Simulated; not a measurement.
H8Al2N2, singlet, geometry from GFN2-xTB (such geometries of metal compounds can be far from the true shape), atoms displaced at random by about 0.08 Å a coordinate; PBE/STO-3G, gradient.

Input for the program:
Input:
```yaml
crystal:
  periodic: [false, false, false]
  atoms:
    - {symbol: Al, position_ang: [1.44443928, 0.01000947, -0.06103198]}
    - {symbol: Al, position_ang: [-1.48701197, -0.02960459, -0.00949585]}
    - {symbol: N, position_ang: [0.07951790, 1.31770634, 0.20513723]}
    - {symbol: H, position_ang: [0.02079802, 2.13159272, -0.63860185]}
    - {symbol: H, position_ang: [0.24710923, 1.81655951, 0.96097816]}
    - {symbol: H, position_ang: [2.32429913, -0.07155324, 1.09038751]}
    - {symbol: H, position_ang: [2.10323185, -0.12639229, -1.57462084]}
    - {symbol: N, position_ang: [0.06339940, -1.41912768, 0.14782948]}
    - {symbol: H, position_ang: [-0.15843119, -2.18630376, -0.45195203]}
    - {symbol: H, position_ang: [-0.02564987, -1.63112743, 1.09618868]}
    - {symbol: H, position_ang: [-2.08718116, 0.19598858, 1.22944844]}
    - {symbol: H, position_ang: [-2.07995229, -0.05553317, -1.46252329]}
basis:
  gaussian:
    orbitals: STO-3G
hamiltonian:
  xc: pbe
output: {forces: true}
```

Problem. Write the output that the program gives for this input, abridged.

Solution. 
```
Functional definition: PBE
439 factors; integrals over basis functions are off by at most 6.5e-5 eV
mean field evaluation 1: about -16092.0382 eV, gradient 3.6e1 eV
mean field evaluation 2: about -16089.8820 eV, gradient 4.6e1 eV
mean field evaluation 4: about -16095.9374 eV, gradient 1.1e0 eV
mean field evaluation 8: about -16095.8610 eV, gradient 3.6e-2 eV
mean field -16095.86100066 eV, -591.5119816077 hartree, gradient 1.5e-5 eV, S^2 0.000000; 0 other end points of the search recorded, 0 dependent functions left out
the calculation of the forces begins
reference -16095.86102627 eV, -591.5119825489 hartree; 24, 24 occupied and 12, 12 virtual orbitals, 439 factors
Total energy: -16095.86102627 eV, -591.5119825489 hartree
Atom 0 at     1.444439     0.010009    -0.061032 Å, force    -0.488283    -1.626993    -3.361412 eV/Å
Atom 1 at    -1.487012    -0.029605    -0.009496 Å, force     4.293462    -0.110152    -2.788541 eV/Å
Atom 2 at     0.079518     1.317706     0.205137 Å, force    -2.445230    -3.243065   -11.402413 eV/Å
Atom 3 at     0.020798     2.131593    -0.638602 Å, force     0.358872    -2.657557     2.761436 eV/Å
Atom 4 at     0.247109     1.816560     0.960978 Å, force     1.029130     4.861123     7.672230 eV/Å
Atom 5 at     2.324299    -0.071553     1.090388 Å, force     0.785494     0.083657     1.247829 eV/Å
Atom 6 at     2.103232    -0.126392    -1.574621 Å, force    -1.104720     0.437026     2.077600 eV/Å
Atom 7 at     0.063399    -1.419128     0.147829 Å, force    -0.747206     6.627751    -2.667925 eV/Å
Atom 8 at    -0.158431    -2.186304    -0.451952 Å, force    -0.052759    -2.405323    -1.189883 eV/Å
Atom 9 at    -0.025650    -1.631127     1.096189 Å, force    -0.200747    -2.052370     3.920067 eV/Å
Atom 10 at    -2.087181     0.195989     1.229448 Å, force    -1.811865     0.013744     2.598440 eV/Å
Atom 11 at    -2.079952    -0.055533    -1.462523 Å, force     0.383851     0.072159     1.132571 eV/Å
Dipole moment:    -0.295631     0.062105     0.184617 e Å
```
